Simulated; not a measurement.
Consider the hydrogenolysis of a B–C bond: `BCB(O)F` + H₂ → `OBF` + `BC`.

Isolated molecules relaxed with PBE0-D4/def2-TZVP; ΔE leaves out vibrations. CCSD(T)/CBS is the MP2 limit (def2-TZVPP, def2-QZVPP) plus CCSD(T) − MP2 in def2-TZVPP, frozen cores. This one scheme is used for every species. Functionals use def2-TZVPP. B3LYP here is the variant with VWN-RPA as its local correlation; programs differ in this. Each species was taken in one conformer, which may not be the lowest.

(1) Is it downhill or uphill in electronic energy at CCSD(T)/CBS, and by how much? (An estimate is asked.)

(2) What do these levels give: B97M-V, B3LYP-D4, CAM-B3LYP, HF/CBS(def2), MP2/CBS(def2), CCSD/CBS(def2)? (Estimate.)

(3) What do rigid-rotor, harmonic-oscillator terms from PBE0-D4/def2-TZVP frequencies (298.15 K, 1 bar) make of the CCSD(T)/CBS value? (Estimate.)

Largest T1 diagnostic among the species: 0.013.

Answers

(1) The program gave: Downhill: ΔE = -5.9 kJ/mol.

(2) Computed: B97M-V -4.3, B3LYP-D4 -9.4, CAM-B3LYP -16.6, HF/CBS(def2) -32.4, MP2/CBS(def2) -2.7, CCSD/CBS(def2) -10.7 kJ/mol.

(3) The calculation gave: ΔZPE = +15.6 kJ/mol, ΔH = +5.9 kJ/mol, ΔS = 38 J/(mol·K), ΔG = -5.3 kJ/mol. Modes under 50 cm⁻¹ make the entropy rough.

In def2-TZVPP, CCSD(T) changes the Hartree–Fock value by +25.5 kJ/mol (the triples alone add +4.8 kJ/mol) and MP2 changes it by +28.7 kJ/mol. From r2SCAN to r2SCAN0 (25 % exact exchange), in def2-TZVPP and without D4, ΔE moves by −3.6 kJ/mol. Leaving LDA and LC-ωPBE aside and taking each functional with its dispersion term where it has one, the values, not all of them listed here, spread over 17.2 kJ/mol, from BHLYP-D4 to revPBE-D4. LDA lies +11.3 kJ/mol from PBE without D4.

Wall times of runs on species here (2 to 10 atoms): revPBE-D4/def2-TZVPP single point (4 runs), 0.1 to 1.5 s each on 2 threads; LC-wPBE/def2-TZVPP single point (2 runs), 1.5 to 2 s each on 2 threads; CCSD(T)/def2-QZVPP single point (3 runs), 0.15 to 80 s each on 2 threads, plus one NVIDIA H100 GPU for one of the runs; PBE0-D4/def2-TZVP vibrational analysis (4 runs), 0.15 s to 1.7 min each on 2 threads. The processor was Intel Xeon Platinum 8581C (where recorded). Some hosts and some GPUs were shared with other jobs. The program was a development build.
